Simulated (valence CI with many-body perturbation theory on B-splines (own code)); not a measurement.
Valence orbitals of Lv¹⁰²⁺

Computed by configuration interaction combined with many-body perturbation theory (CI+MBPT): four valence electrons over a frozen Dirac-Fock core [Ne], radial functions for each j: 11 s, 11 p, 9 d, 7 f, 5 g, 2 h, 1 i, with the one-electron correlation potential Σ1, the two-electron term Σ2, the three-electron term Σ3, Breit, model QED; selected CI, second order for the rest (own B-spline code, finite nucleus).

The last digits are not significant, and no measured levels were compared; by estimate large intervals hold to a few tenths of a per cent, small ones and those within an open d or f shell to about a per cent. The start configuration was taken from a lighter ion of the sequence.

These are the spectroscopic orbitals of the CI (the correlating ones are not listed), shaped by the core and the other valence electrons. h is the expectation value of the core's Dirac-Fock operator, without the valence repulsion; Σ1 is computed up to l = 3 at one energy for each symmetry, that of its lowest orbital but kept below the first core excitation, so for empty shells it is not the orbital's own correlation shift; Breit and QED include the response of the core.

| Orbital | h (hartree) | Σ1 (cm⁻¹) | Breit (cm⁻¹) | QED (cm⁻¹) | ⟨r⟩ (bohr) |
| --- | --- | --- | --- | --- | --- |
| 3s1/2 | -828.38 | -11022 | 296730 | 241510 | 0.09495 |
| 4s1/2 | -437.87 | -3616 | 108816 | 93586 | 0.1820 |
| 5s1/2 | -269.09 | -1641 | 50211 | 44911 | 0.2985 |
| 6s1/2 | -181.66 | -887 | 27537 | 24888 | 0.4440 |
| 3p1/2 | -817.47 | -15851 | 502794 | 73309 | 0.08684 |
| 4p1/2 | -433.49 | -5257 | 184800 | 27702 | 0.1747 |
| 5p1/2 | -266.96 | -2413 | 83418 | 13282 | 0.2919 |
| 6p1/2 | -180.47 | -1311 | 45804 | 7358 | 0.4381 |
| 3p3/2 | -676.97 | -8430 | 167253 | 64262 | 0.1079 |
| 4p3/2 | -376.57 | -3171 | 67122 | 26466 | 0.2034 |
| 5p3/2 | -238.69 | -1540 | 41823 | 13310 | 0.3281 |
| 6p3/2 | -164.49 | -866 | 23780 | 7605 | 0.4818 |
| 3d3/2 | -664.58 | -12197 | 167196 | 1154 | 0.09067 |
| 4d3/2 | -371.86 | -3697 | 64870 | 1693 | 0.1872 |
| 5d3/2 | -236.39 | -1686 | 31806 | 1102 | 0.3128 |
| 3d5/2 | -640.01 | -8170 | 78276 | 10702 | 0.09621 |
| 4d5/2 | -361.24 | -2417 | 28745 | 5397 | 0.1941 |
| 5d5/2 | -230.92 | -1104 | 14743 | 2940 | 0.3213 |
| 4f5/2 | -359.1 | -2457 | 5923 | -1336 | 0.1671 |
| 5f5/2 | -229.85 | -1222 | 4144 | -648 | 0.2949 |
| 4f7/2 | -354.49 | -2089 | 2353 | 1086 | 0.1706 |
| 5f7/2 | -227.47 | -1024 | 1611 | 591 | 0.2989 |
| 5g7/2 | -227.29 |  | 135 | -404 | 0.2613 |
| 5g9/2 | -225.92 |  | 44.9 | 315 | 0.2639 |

Among the shells of the start configuration 3s2 3p2, Σ1 is largest in size for 3p1/2, where it is 0.0088 % of h.

Lowest root of each symmetry, sizes in configuration state functions:

```csv
J,Parity,Roots,Reference,Variational,Second order,Change by selected CI (cm⁻¹),Change by second order (cm⁻¹)
0,even,9,34,16459,16203,-36806,0
1,even,11,65,39990,49061,-28636,-4
2,even,17,89,39995,103133,-29168,-53
3,even,10,64,39999,85533,-36211,-37
4,even,6,44,40000,99831,-28503,-40
5,even,2,17,22710,66466,-25739,-14
0,odd,5,30,14093,14641,-24467,-2
1,odd,11,79,40000,39316,-32983,-2
2,odd,13,96,39995,73143,-30089,-32
3,odd,10,83,39990,104080,-33988,-52
4,odd,5,54,39990,99646,-24510,-14
5,odd,2,26,26028,63213,-31589,-14
```

Cost: the run behind this needed 3.8 min on one thread of Arm Neoverse V1. The host was shared with other jobs, which can slow a run.
